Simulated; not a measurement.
Coupled-cluster diagnostics for NiO2 (the lowest singlet isomer of a short search).

Geometry of the singlet (r2SCAN-D4/def2-TZVP):

```
atom   x (Å)   y (Å)   z (Å)
 Ni1  -0.171   0.047   0.003
  O2  -0.112  -0.659  -1.413
  O3   0.282   0.613   1.410
```

Correlated methods freeze 7 core orbitals; core or outer-core shells of Ni are correlated, in sets that lack core-valence functions. In CCSD on the charge 1 doublet the largest single amplitude is 0.25, so its Hartree–Fock determinant may place the open shell otherwise than the density functionals do. The geometry of the singlet was relaxed on an unsound state (restricted singlet, unstable towards broken spin symmetry). The geometry of the triplet was relaxed on an unsound state (⟨S²⟩ 2.64, where a pure state has 2.00). Another isomer (singlet) lies 0.43 eV lower at PBE0-D4/def2-TZVP.

Geometry of the charge 0 triplet (r2SCAN-D4/def2-TZVP):

```csv
atom,x (Å),y (Å),z (Å)
Ni1,0.006,-0.016,-0.011
O2,-0.256,1.587,0.387
O3,0.249,-1.571,-0.376
```

Geometry of the charge 0 quintet (r2SCAN-D4/def2-TZVP):

Cartesian coordinates in Å:
```
Ni -0.056 0.391 0.039
O 0.980 -0.183 1.216
O -0.925 -0.207 -1.256
```

Estimate the CCSD(T) correlation energy, the shares of MP2 and (T), T1 and the reference's ⟨S²⟩ for: charge 0, singlet, own geometry in def2-TZVPP; charge 0, singlet, own geometry in def2-TZVPD; charge 0, triplet, own geometry in def2-TZVPP; charge 0, quintet, own geometry in def2-TZVPP; charge 1, doublet, vertical in def2-TZVPP; charge -1, doublet, vertical in def2-TZVPD; and the rough time on 4 threads of INTEL XEON PLATINUM 8581C on a shared host.


```csv
state,basis,correlation (eV),MP2 share (%),(T) share (%),T1,⟨S²⟩ (pure),wall time,remarks
"charge 0, singlet, own geometry",def2-TZVPP,-37.122,100.0,6.7,0.084,0.00 (0.00),32 s,"flagged by the program, large T1 (0.084), restricted SCF unstable"
"charge 0, singlet, own geometry",def2-TZVPD,-33.439,100.2,7.0,0.083,0.00 (0.00),33 s,"flagged by the program, large T1 (0.083), restricted SCF unstable"
"charge 0, triplet, own geometry",def2-TZVPP,-30.483,95.7,3.9,0.070,3.02 (2.00),13 s,"large T1 (0.070), spin-contaminated (⟨S²⟩ 3.02)"
"charge 0, quintet, own geometry",def2-TZVPP,-30.267,96.1,3.6,0.079,6.03 (6.00),11 s,large T1 (0.079)
"charge 1, doublet, vertical",def2-TZVPP,-31.476,98.8,4.6,0.079,2.75 (0.75),15 s,"flagged by the program, large T1 (0.079), spin-contaminated (⟨S²⟩ 2.75)"
"charge -1, doublet, vertical",def2-TZVPD,-30.635,95.6,5.4,0.093,1.71 (0.75),19 s,"flagged by the program, large T1 (0.093), spin-contaminated (⟨S²⟩ 1.71)"
```
Customary marks for T1 are 0.02 (closed shells), 0.045 (open shells) and about 0.05 (3d metals). T1 exceeds 0.02 in 6 of 6 rows and 0.045 in 6; the higher it lies, the less the single-reference result can be trusted.

Hardware for the timed runs behind this: 4 threads of Intel Xeon Platinum 8581C. The machines were shared, and the program was a development build.
